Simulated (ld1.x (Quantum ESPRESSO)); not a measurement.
**An odd input for ld1.x (Quantum ESPRESSO) 7.5 (radium (Ra))**

Command:

```bash
ld1.x < Ra.in > Ra.out
```

Input:

```
&input
   title='Ra', zed=88., rel=1, dft='PZ', iswitch=3,
   config='[Ne] 6d0 7s2 7p0',
   nld=3, rlderiv=4.55, eminld=-5.0, emaxld=5.0, deld=0.02
 /
 &inputp
   pseudotype=2, tm=.true., lloc=-2, rcloc=1.80,
   nlcc=.true., new_core_ps=.true., rcore=2.25,
   file_pseudopw='Ra.UPF', file_wfcaegen='ae.wfc', file_wfcncgen='nc.wfc', file_beta='beta', file_chi='chi'
 /
3
6S  1  0   2.00   0.00  2.40  2.40  0.0
6P  2  1   6.00   0.00  2.20  2.20  0.0
6D  3  2   0.00   0.00  4.20  4.20  0.0
 &test
   configts(1)='6s2 6p6 6d0 7s2 7p0'
 /
```

Output:

```
Program LD1 v.7.5

 %%%%%%%%%%%%%%%%%%%%%%%%%%%%%%%%%%%%%%%%%%%%%%%%%%%%%%%%%%%%%%%%%%%%%%%%%%%%%%
     Error in routine ld1_setup (1):
     all electron wfc corresponding to pseudo-state 6S not found
 %%%%%%%%%%%%%%%%%%%%%%%%%%%%%%%%%%%%%%%%%%%%%%%%%%%%%%%%%%%%%%%%%%%%%%%%%%%%%%

     stopping ...
```

Q: This input was made by a single change from one that runs to its end. What was changed?

A: The change: core typed as [Ne] in place of [Rn]. The program refuses the input: "ld1_setup: all electron wfc corresponding to pseudo-state 6S not found".
